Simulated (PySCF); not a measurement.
The PySCF input:
```python
from pyscf import gto, scf, dft

mol = gto.Mole()
mol.atom = '''
    Te    0.242514    0.090212    0.374588
    Cl    2.098220   -0.021880   -1.228147
    Cl   -1.707117   -0.936830    1.455834
    Cl   -1.132911    0.682769   -1.373485
'''
mol.basis = 'def2-svp'
mol.ecp = {'Te': 'def2-svp'}
mol.charge = 0
mol.spin = 1
mol.verbose = 4
mol.build()

mf = dft.UKS(mol)
mf.xc = 'pbe0'
mf.kernel()
mf.analyze()
```

Problem. What does this run give for the nuclear repulsion energy, <S^2>?

Solution. 
- nuclear repulsion energy = 394.3383 Eh
- <S^2> = 0.754

The nuclear repulsion follows from the geometry and the core charges alone (that of Te is reduced by its ECP). <S^2> belongs to the state on which the SCF converged, which isn't shown to be the lowest.

Problem. Roughly what does it cost on one core?

Solution. very roughly 14 core-seconds.
